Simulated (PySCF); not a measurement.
## At: ionisation energy

At [Xe] 4f14 5d10 6s2 6p5 (2P) → At⁺ [Xe] 4f14 5d10 6s2 6p4 (3P), as a difference of total energies. Computed with PySCF 2.14 in aug-cc-pwCVDZ-PP with ECP60MDF (6s5p4d1f, 48 functions), with scalar relativity through the core potential. Correlated levels: valence: 5s2 5p6 5d10 frozen; valence and next inner shell: nothing frozen outside the core potential. The calculations carry no spin-orbit coupling.

| method | ionisation energy (eV) | difference from reference (eV) |
| --- | --- | --- |
| UHF | 9.019 | -0.299 |
| LDA | 10.289 | +0.971 |
| PBE | 9.977 | +0.659 |
| PBE0 | 9.993 | +0.675 |
| r2SCAN | 9.966 | +0.648 |
| PBEsol | 10.006 | +0.688 |
| BP86 | 10.151 | +0.833 |
| MN15 | 9.930 | +0.612 |
| HSE06 | 10.022 | +0.704 |
| MP2 (valence) | 9.562 | +0.244 |
| SCS-MP2 (valence) | 9.549 | +0.231 |
| MP2 (valence and next inner shell) | 9.680 | +0.362 |
| SCS-MP2 (valence and next inner shell) | 9.615 | +0.297 |

Reference: 9.318 eV (measured; NIST Atomic Spectra Database, ionization energies).

Spin-orbit coupling is strong in these open shells (close to jj coupling). The scalar numbers leave it out and a first-order estimate fails, so it can dominate the gap to the real levels.

Errors of the correlated levels include the incompleteness of this basis and the frozen core.
